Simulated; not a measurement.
`CC(F)(F)[SeH]` + `CC` → `CC[SeH]` + `CC(F)F` at 700 K and 1 bar (formal exchange of groups at the Se–C bond).

Program: an electronic-structure code. Geometries: PBE0-D4/def2-TZVP. ΔE: electronic, gas phase. CBS: MP2 limit from def2 TZ/QZ plus the TZ coupled-cluster correction, frozen cores. This one scheme is used for every species. For Se outer-core shells are correlated without core-valence functions, which leaves a few kJ/mol of doubt a bond. Scalar relativity is left out up to krypton. One conformer a species, not always the lowest.

```csv
species,CCSD(T)/CBS energy (Eh),H − E (kJ/mol),S (J/(mol·K))
`CC(F)(F)[SeH]`,-2678.79339,219.7,435.8
`CC`,-79.71954,238.1,289.3
`CC[SeH]`,-2480.41858,249.2,382.8
`CC(F)F`,-278.09861,210.5,357.9
```

H − E and S are ideal-gas, rigid-rotor, harmonic terms from PBE0-D4/def2-TZVP, for one conformer and one mirror image of each species. 1 Eh = 2625.50 kJ/mol, R = 8.31446 J/(mol·K).

Problem. By hand: ΔE, ΔH, ΔS and ΔG.

Solution. ΔE = (-2480.41858) + (-278.09861) − (-2678.79339) − (-79.71954) = -0.00426 Eh = -11.2 kJ/mol. Δ(H − E) = 249.2 + 210.5 − 219.7 − 238.1 = 1.9, so ΔH = -9.3 kJ/mol. ΔS = 382.8 + 357.9 − 435.8 − 289.3 = 15.6 J/(mol·K). ΔG = -9.3 − 700 × (15.6)/1000 = -20.2 kJ/mol.

Problem. By hand: the equilibrium constant, and the temperature at which ΔG would vanish if ΔH and ΔS stayed fixed.

Solution. log₁₀ K = −ΔG/(RT ln 10) = 1.5. ΔH and −TΔS have one sign here, so there is no such temperature.

TΔS isn't small against ΔH here. A doubt of 5 kJ/mol in ΔE shifts log₁₀ K by 0.4 here. Other conformers and mirror images would add mixing entropy, several J/(mol·K) or more a flexible species. These are equilibria of isolated gas molecules and say nothing of rates. Largest T1 diagnostic: 0.011 (customary marks: 0.02 for closed shells, 0.045 for open ones).

Wall-clock times of runs on species here (8 to 9 atoms): PBE0-D4/def2-TZVP relaxation (4 runs), 2.7 to 22 s each; PBE0-D4/def2-TZVP vibrational analysis (4 runs), 20 s to 2.3 min each. They ran on 2 to 4 threads of Intel Xeon Platinum 8581C (where recorded). Some hosts were shared, so the times are rough. The program was a development build.
